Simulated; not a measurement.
Problem. Charge is removed step by step from the 4d down level of the xenon ion Xe2+, starting from [Kr] 4d(up 5, down 5) 5s2 5p4. Level of theory: scalar-relativistic Kohn-Sham, PBE, spin-polarised, spherical densities, finite nucleus; open shells are filled with parallel spins first (spin-orbit coupling, left out, can overturn this in heavy ions); Fermi nuclear charge, rms radius 4.7859 fm (a radial shooting solver on a logarithmic mesh with Libxc functionals). At the starting occupation the eigenvalue is -80.441 eV. Estimate the energy to remove one whole electron from this level, the eigenvalue at the end, and how far E(n) bends from a straight line.

Solution. Delta-SCF 89.876 eV; final eigenvalue -99.584 eV; the deviation from the straight line is -2.393 eV at 0.5 electron removed, the largest on the grid computed. Slater's transition state (half an electron removed) gives 89.857 eV. Integrating minus the eigenvalue over the occupation (Janak's theorem) gives 89.909 eV. In this scalar-relativistic scheme the density is built from large components alone, so the theorem holds only approximately. The mean slope of the eigenvalue, de/dn, is 19.1 eV per electron.

Time and hardware: 11 timed runs behind this took 0.17 to 0.18 s of wall time each (median 0.18 s), on one thread (processor not recorded).
